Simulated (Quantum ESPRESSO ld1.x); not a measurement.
Pa I, configuration [Rn] 5f2 6d1 7s2. Method: Dirac Kohn-Sham, HCTH/120, spin-unpolarised, spherical densities, point nucleus; open shells fill j = l - 1/2 first; computed with ld1.x of Quantum ESPRESSO 7.5.

Radial electron density D(r) = 4 pi r^2 rho(r):

r (bohr)   D(r) (e/bohr)
0.0006472          12.22
0.0007595          15.20
0.0008913          18.84
0.001046           23.26
0.001227           28.57
0.00144            34.90
0.00169            42.33
0.001999           51.41
0.002346           61.27
0.002754           72.23
0.003231           84.07
0.003792           96.40
0.00445            108.7
0.005222           120.1
0.006128           129.7
0.007191           136.7
0.008439           140.1
0.009904           139.7
0.01162            135.9
0.01364            130.2
0.016              124.9
0.01878            123.1
0.02204            127.4
0.02607            139.1
0.0306             154.6
0.03591            169.0
0.04214            175.8
0.04945            171.0
0.05803            157.5
0.06809            144.6
0.07991            142.6
0.09377            153.9
0.11               167.8
0.1291             167.4
0.1515             146.3
0.1778             117.9
0.2087             104.0
0.2449             111.1
0.2874             121.6
0.34               113.4
0.399              86.53
0.4682             58.73
0.5494             43.48
0.6448             38.49
0.7566             34.34
0.8879             27.03
1.042              19.19
1.223              13.73
1.435              10.55
1.684              8.122
1.976              5.735
2.319              3.660
2.721              2.255
3.194              1.476
3.748              1.038
4.433             0.7005
5.203             0.4250
6.105             0.2176
7.165            0.09219
8.408            0.03037
9.866           0.007295
11.58           0.001264
13.59          0.0001574

D(r) has 4 maxima, at r = 0.00900, 0.0428, 0.119, 0.297 bohr, and minima at 0.0183, 0.0756, 0.212 bohr, inside which lie 2.07, 10.93, 30.16 electrons.

Run time: the calculation behind this took 1 s of wall time on one thread (processor not recorded).
